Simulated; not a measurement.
Relaxations of different proposals for one formula. C5H11Si, drawn as [CH2][Si](C)(C)C=C. Multiplicity 2 throughout.

Atoms are numbered as in this geometry, which each start damages in one way:

```xyz
17

C     -0.4799    -0.5895     2.0331
Si    -0.2219    -0.2026     0.2421
C     -0.9105    -1.6302    -0.8458
C     -1.1576     1.3900    -0.2533
C      1.6360    -0.0314    -0.0841
C      2.2371     1.0347    -0.5876
H     -1.4578    -0.7288     2.4571
H      0.3279    -0.7316     2.7264
H     -0.1229    -2.3222    -1.1309
H     -1.3661    -1.2484    -1.7550
H     -1.6665    -2.1972    -0.3077
H     -2.2286     1.2649    -0.1221
H     -0.8448     2.2337     0.3558
H     -0.9787     1.6417    -1.2937
H      2.2498    -0.8881     0.1705
H      3.3030     1.0847    -0.7512
H      1.6814     1.9203    -0.8536
```
Charge 0, spin multiplicity 2.

Level of theory: PBE0/def2-TZVP, unrestricted.

```tsv
	start	first stationary point	final structure	point group	ΔE (kcal/mol)
A	bond C4-H14 stretched by 1.4 A	minimum	same bonds	C1	0.0
B	every atom displaced at random, sigma 0.10 A	minimum	same bonds	C1	0.0
C	positions of Si2 and C3 exchanged	minimum	lost C–Si, Si–C, Si–C, C–H …; formed C–C, Si–H, Si–H, Si–H … (bonds: 4 C–C, 8 C–H, 1 C–Si, 3 H–Si)	C1	28.0
D	all coordinates scaled by 0.88	minimum	same bonds	C1	0.0
E	bond C1-H8 stretched by 0.5 A	minimum	same bonds	C1	0.0
F	every atom displaced at random, sigma 0.30 A	minimum	same bonds	C1	0.0
G	every atom displaced at random, sigma 0.20 A	minimum	same bonds	C1	0.0
```

ΔE is the electronic energy of the final structure above the lowest one found. Bonds are judged by distance (1.2 times the sum of covalent radii, 1.32 for bridging hydrogen, 1.5 where pieces are held stiffly; atoms across a flat four-ring of two O, N, S or halogen bridges, and doubly bridged s-block atoms, are not joined). An optimiser finds the nearest stationary point, so a lower structure may exist.
